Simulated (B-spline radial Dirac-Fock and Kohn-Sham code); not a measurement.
**X-ray scattering factor of Lu³⁷⁺**

System: lutetium as Lu³⁷⁺ in the configuration 1s2 2s2 2p6 3s2 3p6 3d10 4s2 4p4.

Level of theory: Dirac-Fock densities; a radial finite-basis atomic code. f₀ is the Fourier transform of the spherical electron density, S the Waller-Hartree incoherent function, and s = sin θ/λ. The electron scattering factor follows from the Mott-Bethe formula f_e = 0.023934 Å⁻¹·(Z − f₀)/s².

```csv
s (Å⁻¹),f₀,S,f_e (Å)
0,34.000,0.000,–
0.07,33.923,0.079,181.103
0.08,33.899,0.103,138.745
0.1,33.843,0.161,88.932
0.12,33.774,0.231,61.872
0.14,33.693,0.313,45.556
0.18,33.496,0.513,27.704
0.21,33.318,0.691,20.451
0.26,32.965,1.040,13.466
0.31,32.547,1.447,9.577
0.38,31.863,2.096,6.487
0.46,30.958,2.926,4.529
0.56,29.682,4.045,3.153
0.68,28.008,5.433,2.225
0.82,25.969,7.029,1.603
1,23.388,8.955,1.140
1.21,20.628,10.980,0.823
1.47,17.718,13.177,0.590
1.79,14.825,15.491,0.420
2.17,12.067,17.835,0.300
2.63,9.427,20.265,0.213
3.19,7.179,22.730,0.150
3.87,5.650,25.076,0.104
```

f₀ starts at the number of electrons, 34, and has fallen to half at s ≈ 1.55 Å⁻¹. The sum of ⟨r²⟩ over the electrons is 2.141 bohr². For an ion f_e diverges as s goes to zero, because of the net charge.

Values without a named source are computed, but for edge energies of neutral atoms, which are taken from tables.
